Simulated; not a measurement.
## A rate constant, worked out

An elementary step of GeNH$_{5}$, closed shell (GeNH₅ ([NH3][GeH2]) → GeNH₃ ([NH2][GeH]) + H₂; Ge–H, H–N broken or loosened, Ge–N, H–H formed or tightened). The start structure is the reactant molecule, and the electronic barrier above it is 1.603 eV by CCSD(T) at an estimated basis limit (MP2 extrapolated from triple and quadruple zeta, plus CCSD(T) − MP2 in triple zeta). Program: an electronic-structure code. Basis: def2-TZVPP and def2-QZVPP. Cores are frozen in the correlated methods. Filled d shells of the heavier atoms are correlated. The def2 sets are not built for correlating such inner shells, so the correlated values are less sure here. Extrapolation: Hartree–Fock as exp(−7.88 √X), correlation as X^−2.97. Harmonic wavenumbers at PBE0-D4/def2-TZVP, in cm⁻¹:

Start: 135, 338, 489, 497, 766, 777, 907, 1192, 1652, 1656, 1873, 1882, 3506, 3627, 3634.

Saddle: 1294i, 397, 504, 604, 627, 780, 862, 882, 1265, 1528, 1715, 1907, 1924, 3570, 3682.

(1) Work out the transition-state-theory rate constant at 700 K from these numbers alone (harmonic vibrations; rotation, path degeneracy and anharmonicity left out), and the Wigner tunnelling factor. Use 1 cm⁻¹ = 1.2398 × 10⁻⁴ eV and k_B = 8.617 × 10⁻⁵ eV/K.

No T1 diagnostic of these runs exceeds 0.015.

Answers

(1) Zero-point energies, half the sums: start 22931/2 cm⁻¹ = 1.4215 eV; saddle, real modes only, 20247/2 cm⁻¹ = 1.2552 eV.
Barrier with zero-point energy: 1.603 + 1.2552 − 1.4215 = 1.4367 eV.
k_BT = 0.06032 eV, so the barrier is 23.82 k_BT.
Vibrational partition functions from the zero-point level, ln q = −Σ ln(1 − exp(−hν/k_BT)): start 3.841, saddle 2.467.
k = (k_BT/h) exp(ln q‡ − ln q) exp(−E0/k_BT), with log₁₀(k_BT/h in s⁻¹) = 13.16: log₁₀ k = 13.16 + (-1.374 − 23.82)/2.3026 = 2.22, so k ≈ 2 × 10^(2) s⁻¹.
Wigner factor: 1 + (hν‡/k_BT)²/24 = 1 + (2.66)²/24 = 1.29. A change of 1 kcal/mol (0.043 eV) in the barrier would change k by a factor of 2.1 at this temperature.

Labels in which every atom is bracketed show which atoms are joined, not bond orders.

For scale, one of the runs: CCSD(T)/def2-TZVPP, 149 basis functions, launched by `dft run in.yaml --threads 2 --pin off --events-out ev --progress --plain --max-ram 4352MiB`. Hardware: 2 CPU threads of an Arm Neoverse V1, shared host. Wall time 21 s; peak host memory 0.95 GiB.
